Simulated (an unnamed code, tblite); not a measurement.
Cost and result up the ladder for trans-NiCl2(NCMe)2 (C₄H₆Cl₂N₂Ni) (15 atoms). The state is a singlet with charge 0. Geometry: B3LYP-D4/def2-SVP.

```
atom   x (Å)   y (Å)   z (Å)
 Ni1   0.004  -0.001   0.000
 Cl2  -0.706   0.806   1.915
  N3   0.421   1.705  -0.564
  C4   0.681   2.771  -0.914
  C5   1.010   4.116  -1.354
  H6   0.182   4.527  -1.952
  H7   1.920   4.098  -1.973
  H8   1.178   4.767  -0.483
 Cl9   0.713  -0.808  -1.915
 N10  -0.415  -1.707   0.564
 C11  -0.679  -2.772   0.914
 C12  -1.014  -4.115   1.355
 H13  -0.134  -4.586   1.818
 H14  -1.333  -4.724   0.496
 H15  -1.828  -4.076   2.094
```

The unnamed code on 4 threads of Intel Xeon 6975P-C on a shared host; xTB runs through tblite. Times are rough, summed over both states, and most runs start from the orbitals of an earlier one. B3LYP-D4/def2-TZVP serves as the yardstick here, not as an exact answer. The other state is a triplet at its own geometry.

The xTB rows come from tblite. B3LYP takes the VWN-RPA correlation. The name describes the singlet; other states may take another shape.

Run but left out: HF/def2-TZVP, PBE0-D4/def2-TZVP, PBE-QIDH/def2-TZVP, MP2/def2-TZVP (singlet: restricted singlet, unstable towards broken spin symmetry); BHLYP-D4/def2-TZVP (singlet: restricted singlet, unstable in another Hartree–Fock run and untested here).

xTB has no spin-polarisation term.

```json
{"level": "GFN2-xTB", "functions": "57"}
{"level": "GFN1-xTB", "functions": "63"}
{"level": "LDA (SPW92)/def2-TZVP (with forces)", "functions": "341", "wall time": "8.7 s"}
{"level": "PBE-D4/def2-TZVP", "functions": "341", "wall time": "11 s"}
{"level": "BLYP-D4/def2-TZVP", "functions": "341", "wall time": "13 s"}
{"level": "B3LYP-D4/def2-TZVP", "functions": "341", "wall time": "42 s"}
{"level": "r2SCAN-D4/def2-TZVP (with forces)", "functions": "341", "wall time": "42 s"}
```

(1) Estimate what each level gives for the triplet − singlet (eV).

Results:

(1) 
| level | triplet − singlet (eV) | difference from B3LYP-D4/def2-TZVP (eV) |
| --- | --- | --- |
| GFN2-xTB | 1.29 | 1.17 |
| GFN1-xTB | 1.47 | 1.34 |
| LDA (SPW92)/def2-TZVP (with forces) | 1.20 | 1.07 |
| PBE-D4/def2-TZVP | 0.67 | 0.54 |
| BLYP-D4/def2-TZVP | 0.58 | 0.46 |
| B3LYP-D4/def2-TZVP | 0.13 | 0.00 |
| r2SCAN-D4/def2-TZVP (with forces) | 0.22 | 0.10 |
